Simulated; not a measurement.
This geometry of CH₂BrNO (6 atoms, charge 0, multiplicity 1) is a first-order saddle point.

Theory: RKS PBE0/def2-SVP.

```xyz
6
Properties=species:S:1:pos:R:3
N 0.008 0.872 -0.914
C -0.201 -0.148 -0.220
O 0.592 -0.706 0.718
Br -1.792 -1.156 -0.504
H 0.914 1.284 -0.670
H 0.521 -0.209 1.543
```

**Question.** Which two structures does it join? (They come from a converged band through this point; their orientation in space is the band's.)

**Answer.** No bond is made or broken. The dihedral Br4–C2–O3–H6 goes from 180 to 0°.

Image 0:

```xyz
6
Properties=species:S:1:pos:R:3
N 0.069 0.791 -0.890
C -0.295 -0.168 -0.171
O 0.203 -0.644 0.976
Br -1.794 -1.209 -0.671
H 0.888 1.278 -0.518
H 0.971 -0.112 1.228
```

Image 6:

```xyz
6
Properties=species:S:1:pos:R:3
N 0.044 0.890 -1.036
C -0.127 0.002 -0.178
O 0.599 -0.214 0.921
Br -1.571 -1.248 -0.366
H 0.849 1.475 -0.798
H 0.247 -0.969 1.410
```

**Question.** How far does it lie above each of them?

**Answer.** 0.192 eV above the first and 0.324 eV above the second. This is the barrier of this one path; another mechanism may lie lower.

Time of the run: 99 s on 1 thread of Intel(R) Xeon(R) Platinum 8488C (Sapphire Rapids), on a shared host, peak memory 0.19 GiB.
